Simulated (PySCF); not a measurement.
# AtC: frontier orbitals

BLYP at R = 2.161 Å; At cc-pVDZ-PP with ECP60, C cc-pVDZ; scalar-relativistic core potentials (PySCF 2.14). State: ²Π (doublet), unpaired electrons π ↑. Only the outer orbitals are listed, counted within each symmetry, core potentials removing the inner ones.

```tsv
spin	orbital	occ.	ε (eV)	on At (%)	main shells (%)
α	5σ	1	-20.02	89	89 At s
α	6σ	1	-13.79	25	74 C s, 14 At p, 9 At s
α	3π	1	-7.30	81	81 At p, 18 C p
α	3π	1	-7.24	74	74 At p, 26 C p
α	7σ	1	-7.22	44	43 At p, 38 C p, 18 C s
α	4π	1	-4.59	28	72 C p, 26 At p
α	4π	0	-4.23	21	79 C p, 19 At p
α	8σ	0	-1.54	54	49 C p, 48 At p
α	9σ	0	6.73	99	87 At s, 10 At d
β	5σ	1	-19.93	92	91 At s
β	6σ	1	-12.89	28	70 C s, 20 At p
β	3π	1	-7.24	86	86 At p, 14 C p
β	7σ	1	-6.86	42	41 At p, 36 C p, 22 C s
β	3π	1	-6.84	91	91 At p, 9 C p
β	4π	0	-3.78	16	84 C p, 14 At p
β	4π	0	-2.68	12	88 C p, 9 At p
β	8σ	0	-1.25	51	51 C p, 45 At p
```

Which are the highest filled and the lowest empty level, where do they sit, and how wide is the gap?

Highest filled α 4π at -4.59 eV (in %: 72 C p, 26 At p); lowest empty α 4π at -4.23 eV (in %: 79 C p, 19 At p); the gap at BLYP is 0.36 eV. Both belong to one degenerate shell, split only by its one-sided filling, so this is no excitation gap.

```
bond order (Mayer)                              : 1.66
⟨S²⟩                                            : 0.756
charge on At (Mulliken, basis-dependent)        : 0.21
charge on At (Löwdin, basis-dependent)          : 0.33
dipole moment (positive dipole means At(−)C(+)) : -2.00 D
```

These are scalar-relativistic numbers at best; spin–orbit coupling would shift them, the dissociation energy most. The state was picked by a PBE0 search and need not be the measured ground state.
